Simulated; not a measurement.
Neutral livermorium, configuration [Rn] 5f14 6d10 7s2 7p4 (a chosen configuration; the ground configuration is not known). Calculated with a radial shooting solver on a logarithmic mesh with Libxc functionals: Dirac Kohn-Sham, PBE, spin-unpolarised, spherical densities, point nucleus; open shells are shared between the two j in proportion to 2j + 1. Some entries of the table are withheld. Estimate them.

| orbital | occ. | eigenvalue (hartree) | r(max) (bohr) | <r> (bohr) |
|---|---|---|---|---|
| 1s1/2 | 2 | -7849.075 | 0.004631 | 0.009004 |
| 2s1/2 | 2 | -1625.874 | 0.03183 | 0.03703 |
| 2p1/2 | 2 | -1574.262 | 0.02022 | 0.02852 |
| 2p3/2 | 4 | -1079.964 | 0.03315 | 0.04282 |
| 3s1/2 | 2 | -439.0299 | (1) | 0.09917 |
| 3p1/2 | 2 | -416.7316 | 0.08425 | 0.09170 |
| 3p3/2 | 4 | -296.2636 | 0.1092 | 0.1172 |
| 3d3/2 | 4 | -266.5300 | 0.08222 | 0.09967 |
| 3d5/2 | 6 | -247.2040 | 0.08811 | 0.1064 |
| 4s1/2 | 2 | -127.9080 | 0.2060 | 0.2132 |
| 4p1/2 | 2 | -117.4707 | 0.2009 | 0.2092 |
| 4p3/2 | 4 | -82.72512 | 0.2461 | 0.2553 |
| 4d3/2 | 4 | -68.13968 | 0.2321 | 0.2463 |
| 4d5/2 | 6 | -62.83626 | 0.2432 | 0.2580 |
| 4f5/2 | 6 | -43.75182 | 0.1977 | 0.2369 |
| 4f7/2 | 8 | -42.17332 | 0.2024 | 0.2424 |
| 5s1/2 | 2 | -34.62607 | 0.4090 | 0.4197 |
| 5p1/2 | 2 | -30.00064 | 0.4129 | 0.4264 |
| 5p3/2 | 4 | -19.79425 | 0.4964 | 0.5148 |
| 5d3/2 | 4 | -13.54416 | (2) | 0.5399 |
| 5d5/2 | 6 | -12.15775 | (3) | 0.5649 |
| 6s1/2 | 2 | -7.04089 | 0.7978 | 0.8386 |
| 6p1/2 | 2 | -5.31693 | 0.8343 | 0.8890 |
| 5f5/2 | 6 | -4.69709 | 0.5622 | 0.6350 |
| 5f7/2 | 8 | -4.38436 | 0.5739 | 0.6499 |
| 6p3/2 | 4 | -2.98595 | 1.024 | 1.109 |
| 6d3/2 | 4 | (4) | 1.183 | 1.362 |
| 6d5/2 | 6 | (5) | 1.251 | 1.456 |
| 7s1/2 | 2 | -0.78971 | 1.733 | 1.952 |
| 7p1/2 | 1.33333 | -0.38672 | 1.978 | 2.337 |
| 7p3/2 | 2.66667 | -0.14808 | 2.720 | 3.370 |

Answer. 
(1) 3s1/2 r(max) (bohr): 0.09267
(2) 5d3/2 r(max) (bohr): 0.5100
(3) 5d5/2 r(max) (bohr): 0.5324
(4) 6d3/2 eigenvalue (hartree): -1.06359
(5) 6d5/2 eigenvalue (hartree): -0.85964

Time and hardware: the calculation behind this took 0.27 s of wall time on one thread (processor not recorded).
